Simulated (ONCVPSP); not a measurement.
# Building the ONCV potential for P (PBE, scalar-relativistic).

ONCVPSP 4.0.1 was run on this input:

```
# ATOM AND REFERENCE CONFIGURATION
# atsym  z   nc   nv     iexc    psfile
  P 15.00    3    2        4      upf
#
#   n    l    f
    1    0    2.00
    2    0    2.00
    2    1    6.00
    3    0    2.00
    3    1    3.00
#
# PSEUDOPOTENTIAL AND OPTIMIZATION
# lmax
    1
#
#   l,   rc,      ep,       ncon, nbas, qcut
    0    1.70    0.00    4    8    4.50
    1    1.45    0.00    4    9    6.30
#
# LOCAL POTENTIAL
# lloc, lpopt,  rc(5),   dvloc0
    4    5    1.20    0.00
#
# VANDERBILT-KLEINMAN-BYLANDER PROJECTORs
# l, nproj, debl
    0    2    3.60
    1    2    1.10
#
# MODEL CORE CHARGE
# icmod, fcfact, rcfact
    1    0.20    0.00
#
# LOG DERIVATIVE ANALYSIS
# epsh1, epsh2, depsh
   -2.00    5.00    0.02
#
# OUTPUT GRID
# rlmax, drl
    6.00    0.01
#
# TEST CONFIGURATIONS
# ncnf
    4
# nvcnf
#   n    l    f
    2
    3    0    2.00
    3    1    2.00
#
    2
    3    0    2.00
    3    1    1.00
#
    2
    3    0    2.00
    3    1    0.00
#
    2
    3    0    1.00
    3    1    0.00
#
```

Command:

```bash
oncvpsp.x < P.dat > P.out
```

Output (shortened: citation, most of the input echo, consistency checks and plot data are left out):

```
ONCVPSP  (Optimized Norm-Conservinng Vanderbilt PSeudopotential)
scalar-relativistic version 4.0.1

#   n    l    f        energy (Ha)
    1    0    2.00    -7.6591891E+01
    2    0    2.00    -6.3940627E+00
    2    1    6.00    -4.5750485E+00
    3    0    2.00    -5.1336413E-01
    3    1    3.00    -2.0237180E-01

Reference configufation results
  iterations    26
  all-electron total energy (Ha)   -3.41902143D+02

Begin loop to  construct optimized pseudo wave functions
and semi-local pseudopoentials for all angular momenta

   Wellstate for l =  0  n =  5
     eigenvalue =   3.0866
     asymptotic potential =   3.5866
     half-point radius =  3.0721

Calculating optimized projector #   1

 for l=   0

    Fraction of norm inside rc  0.448674
    Optimizing pswf for qcut=   4.51 a_B^-1,  ecut=  10.16 Ha
    Residual kinetic energy error=  5.21D-04 Ha

    Energy error per electron        Cutoff
         Ha          eV             Ha
         0.01000     0.27211        6.37
         0.00100     0.02721        9.35
         0.00010     0.00272       30.20
         0.00001     0.00027       57.74

Calculating optimized projector #   2

 for l=   0

    Fraction of norm inside rc  0.113244
    Optimizing pswf for qcut=   4.51 a_B^-1,  ecut=  10.16 Ha
    Residual kinetic energy error=  6.74D-03 Ha

    Energy error per electron        Cutoff
         Ha          eV             Ha
         0.01000     0.27211        9.73
         0.00100     0.02721       17.48
         0.00010     0.00272       55.26
         0.00001     0.00027       73.72

   Wellstate for l =  1  n =  4
     eigenvalue =   0.8976
     asymptotic potential =   1.3976
     half-point radius =  3.6583

Calculating optimized projector #   1

 for l=   1

    Fraction of norm inside rc  0.172098
    Optimizing pswf for qcut=   6.30 a_B^-1,  ecut=  19.87 Ha
    Residual kinetic energy error=  3.62D-05 Ha

    Energy error per electron        Cutoff
         Ha          eV             Ha
         0.01000     0.27211        2.97
         0.00100     0.02721        4.43
         0.00010     0.00272       11.12
         0.00001     0.00027       90.78

Calculating optimized projector #   2

 for l=   1

    Fraction of norm inside rc  0.150504
    Optimizing pswf for qcut=   6.30 a_B^-1,  ecut=  19.87 Ha
    Residual kinetic energy error=  1.75D-03 Ha

    Energy error per electron        Cutoff
         Ha          eV             Ha
         0.01000     0.27211        4.05
         0.00100     0.02721       25.56
         0.00010     0.00272      148.47
         0.00001     0.00027      171.19

Construct Vanderbilt / Kleinmman-Bylander projectors

B matrix Hermiticity error, ll=   0
   1   2   -1.9766E-04

  Orthonormal projector coefficients  8.0000E+00  1.0217E+00

B matrix Hermiticity error, ll=   1
   1   2    4.2291E-05

  Orthonormal projector coefficients  1.6162E+01  2.0096E+00

Model core correction analysis
  based on d2Exc/dn_idn_j

d2excae - all-electron derivatives

   -2.108095D-02   -1.234448D-02
   -1.327873D-02   -7.896136D-03

d2excps - pseudofunction derivatives with no core correction

   -2.350998D-02   -1.384385D-02
   -1.475951D-02   -8.712759D-03

rms 2nd derivative error    1.658905E-03

Polynomial model core charge

d2excps - pseudofunction derivatives with core correction

   -2.173277D-02   -1.291728D-02
   -1.385194D-02   -8.274010D-03

rms 2nd derivative error    5.532470E-04

Pseudoatom total energy   -6.440975

Diagnostic tests using Vanderbilt-Kleinman-Bylander pseudopotentials
  1 or more projectors used as specified by nproj input data

   l    rcore       rmatch      e in        delta e   norm test  slope test

   0   1.7100854   1.7620073  -0.5133641  -0.0000033   1.0000256   1.0000450
   0   1.7100854   1.7620073   3.0866359   0.0000369   1.0002447   1.0002447

   1   1.4550312   1.4992091  -0.2023718   0.0000029   1.0000268   1.0000182
   1   1.4550312   1.4992091   0.8976282   0.0000130   1.0001286   1.0001286

 Testing for bound ghosts
   n   l    E NL Schr. Eq   E Basis Diag.   E Cutoff

   1   0       -0.513367       -0.510248     89.25

   2   1       -0.202369       -0.160573    185.48

 Testing for highly-localized positive-energy ghosts
       l    <radius>/rc     E Basis Diag.   E Cutoff

       0        0.534688        6.239644     89.25  WARNING - GHOST(+)

Test configuration 0

   n   l     f        eae           eps        diff
   1   0  2.0000  -76.59189075
   2   0  2.0000   -6.39406272
   2   1  6.0000   -4.57504848
   3   0  2.0000   -0.51336413   -0.51336745   -3.32D-06
   3   1  3.0000   -0.20237180   -0.20236887    2.92D-06

    Total energies and differences
      AE_ref= -3.41902143D+02  AE_tst= -3.41902143D+02  dif=  0.00D+00
      PS_ref= -6.44097468D+00  PS_tst= -6.44097468D+00  dif=  1.24D-14
      PSP excitation error= -1.24D-14

Test configuration 1

   n   l     f        eae           eps        diff
   1   0  2.0000  -76.99054902
   2   0  2.0000   -6.78485345
   2   1  6.0000   -4.96658816
   3   0  2.0000   -0.85579034   -0.85559116    1.99D-04
   3   1  2.0000   -0.52239719   -0.52222826    1.69D-04

    Total energies and differences
      AE_ref= -3.41902143D+02  AE_tst= -3.41544589D+02  dif=  3.58D-01
      PS_ref= -6.44097468D+00  PS_tst= -6.08345800D+00  dif=  3.58D-01
      PSP excitation error=  3.70D-05

Test configuration 2

   n   l     f        eae           eps        diff
   1   0  2.0000  -77.48150135
   2   0  2.0000   -7.25895834
   2   1  6.0000   -5.44219278
   3   0  2.0000   -1.24787342   -1.24695510    9.18D-04
   3   1  1.0000   -0.89209700   -0.89120355    8.93D-04

    Total energies and differences
      AE_ref= -3.41902143D+02  AE_tst= -3.40840950D+02  dif=  1.06D+00
      PS_ref= -6.44097468D+00  PS_tst= -5.38024480D+00  dif=  1.06D+00
      PSP excitation error=  4.63D-04

Test configuration 3

   n   l     f        eae           eps        diff
   1   0  2.0000  -78.05541584
   2   0  2.0000   -7.80532563
   2   1  6.0000   -5.99094681
   3   0  2.0000   -1.67625132   -1.67359890    2.65D-03

    Total energies and differences
      AE_ref= -3.41902143D+02  AE_tst= -3.39748055D+02  dif=  2.15D+00
      PS_ref= -6.44097468D+00  PS_tst= -4.28898693D+00  dif=  2.15D+00
      PSP excitation error=  2.10D-03

Test configuration 4

   n   l     f        eae           eps        diff
   1   0  2.0000  -78.74429114
   2   0  2.0000   -8.45633806
   2   1  6.0000   -6.64442779
   3   0  1.0000   -2.14852655   -2.14251342    6.01D-03

    Total energies and differences
      AE_ref= -3.41902143D+02  AE_tst= -3.37836883D+02  dif=  4.07D+00
      PS_ref= -6.44097468D+00  PS_tst= -2.38183267D+00  dif=  4.06D+00
      PSP excitation error=  6.12D-03
```

The run took about 2.8 s on one core of a shared server CPU.
